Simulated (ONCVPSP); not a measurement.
Logarithmic derivatives: uranium (U), ONCV

```
Element                 : U
Generator               : ONCVPSP 4.0.1
Type                    : optimised norm-conserving Vanderbilt (ONCV)
Functional              : PBE
Relativity              : fully relativistic
Frozen core             : [Xe] 4f14 5d10
Valence charge          : 14
Reference configuration : 5f3 6s2 6p6 6d1 (charge +2)
Partial waves           : 6s: rc 1.70 bohr, ncon 5, nbas 9, qcut 3 1/bohr, 2 projectors, debl 2.8 Ha; 6p: rc 2.90 bohr, ncon 3, nbas 6, qcut 4.6 1/bohr, 2 projectors, debl 3.7 Ha; 6d: rc 3.80 bohr, ncon 4, nbas 8, qcut 4.3 1/bohr, 3 projectors, debl 3.4 Ha; 5f: rc 2.00 bohr, ncon 4, nbas 9, qcut 7.7 1/bohr, 2 projectors, debl 0.7 Ha
Local potential         : polynomial inside 1.30 bohr (lpopt 5, dvloc0 2 Ha)
Core correction         : none
```

Open shells are filled in proportion to 2j + 1.

In the p channel the program set the typed energies aside and used -1.250, 0.050 Ha (j = l + 1/2; the other j can differ).

The phase is arctan(r·R′/R) of the radial function R(r), unwrapped; energies in Ha, scanned from -4 to 5 Ha. A pole is an energy at which the radial function vanishes at the test radius. The pseudo phase is shifted by a multiple of π to meet the all-electron one at the reference energy, and phase errors are pseudo minus all-electron; the curves can meet again beyond the range given. Levels narrower than the energy grid can be missing from the lists of poles.

| channel | radius (bohr) | reference energy (Ha) | poles, all-electron | poles, pseudo | unbroken range about the reference energy with phases within 0.05 rad | phase error 1 Ha above the reference energy (rad) |
| --- | --- | --- | --- | --- | --- | --- |
| s | 1.73 | -2.23 | -0.49 | -0.49 | the whole range | -0.001 |
| p3/2 | 2.94 | -1.25 | -1.08, 2.00 | -1.08, 0.25, 2.02 | below 0.2 | -0.001 |
| p1/2 | 2.94 | -1.58 | -1.49, 1.49 | -1.49, 1.21, 1.72 | below 1.2 | -0.001 |
| d5/2 | 3.85 | -0.51 | -0.36, 1.29, 3.89 | -0.36, 1.27, 3.86 | below 0.1 | +0.017 |
| d3/2 | 3.85 | -0.54 | -0.40, 1.22, 3.79 | -0.40, 1.22, 3.77 | below 0.0 | +0.030 |
| f7/2 | 2.03 | -0.58 | -0.16, 4.89 | -0.16, 4.94 | the whole range | -0.000 |
| f5/2 | 2.03 | -0.61 | -0.22, 4.81 | -0.22, 4.88 | the whole range | +0.000 |

Note: ghosts flagged at negative energy: s at -29.1 eV; GHOST(+) flagged for p3/2 at 7.0 eV, p1/2 at 37.0 eV, d5/2 at 196.7 eV, d3/2 at 205.6 eV. A true bound ghost makes a file unfit for plane-wave use.

Phases in the f7/2 channel:

```csv
E (Ha),all-electron,pseudo
-3.98,1.345,1.345
-3.50,1.323,1.323
-3.02,1.294,1.294
-2.54,1.251,1.251
-2.06,1.181,1.180
-1.58,1.034,1.034
-1.10,0.503,0.503
-0.62,-1.118,-1.118
-0.14,-1.583,-1.583
0.34,-1.779,-1.779
0.82,-1.992,-1.992
1.30,-2.457,-2.457
1.78,-3.555,-3.556
2.26,-4.206,-4.206
2.74,-4.433,-4.432
3.22,-4.543,-4.542
3.70,-4.609,-4.608
4.18,-4.657,-4.655
4.66,-4.696,-4.693
```

The phases are scanned on a grid, which can step over a narrow ghost, so a range of agreement may be shorter than given.

Timing: the ONCVPSP run behind this took 11 s (wall time) on one thread (processor not recorded).
